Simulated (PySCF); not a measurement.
The PySCF input:
```python
from pyscf import gto, scf, dft

mol = gto.Mole()
mol.atom = '''
    O     0.941252   -0.943438   -0.275876
    B     0.167831    0.079309   -0.021494
    O     0.414230    1.350041    0.038555
    O    -1.261361   -0.433348    0.261318
    H     1.886990   -0.858386   -0.414131
    H    -0.151424    2.077660    0.295075
    H    -1.303285   -1.404415    0.187200
    H    -2.024403    0.002552   -0.152650
'''
mol.basis = '6-31g*'
mol.charge = 1
mol.spin = 0
mol.verbose = 4
mol.build()

mf = dft.RKS(mol)
mf.xc = 'camb3lyp'
mf.grids.atom_grid = (99, 590)
mf.grids.prune = None
mf.kernel()
```

Problem. What does this run give for the total energy, Mulliken (on the basis functions themselves) charges in atom order, nuclear repulsion energy, number of basis functions, HOMO-LUMO gap?

Solution. 
The total energy is -252.666023 Ha, the Mulliken (on the basis functions themselves) charges in atom order is O1 -0.51, B2 0.62, O3 -0.48, O4 -0.66, H5 0.49, H6 0.48, H7 0.53, H8 0.52 and the nuclear repulsion energy is 124.2724 Eh. The number of basis functions comes out as 64 and the HOMO-LUMO gap is 12.52 eV.

Problem. Roughly what does it cost on one core?

Solution. very roughly 30 core-seconds.
